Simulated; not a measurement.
Charge is removed step by step from the 5f7/2 level of the berkelium ion Bk2+, starting from [Rn] 5f(5/2: 6, 7/2: 3). Calculated with a radial shooting solver on a logarithmic mesh with Libxc functionals: Dirac Kohn-Sham, BLYP, spin-unpolarised, spherical densities, finite nucleus; Fermi nuclear charge, rms radius 5.82 fm (estimated from 0.836 A^(1/3) + 0.57 fm).

removed (e)  E - E(0) (eV)  eigenvalue (eV)  E minus straight line (eV)
0                    0.000          -16.419                       0.000
0.25                 4.516          -19.729                      -1.294
0.5                  9.875          -23.164                      -1.745
0.75                16.107          -26.712                      -1.323
1                   23.240          -30.365                       0.000

Removing the whole electron costs 23.240 eV by Delta-SCF, against 16.419 eV from minus the eigenvalue at the starting occupation. Slater's transition state (half an electron removed) gives 23.164 eV. Integrating minus the eigenvalue over the occupation (Janak's theorem) gives 23.240 eV. The mean slope of the eigenvalue, de/dn, is 13.9 eV per electron. Ionisation energy of Bk2+ in the NIST Atomic Spectra Database: 21.6 eV (semi-empirical).

Beside tabulated values, note that spin-unpolarised runs miss the spin-polarisation part of the exchange energy of open shells.

Cost: 5 timed runs behind this took 0.26 to 0.27 s of wall time each (median 0.26 s), on one thread (processor not recorded).
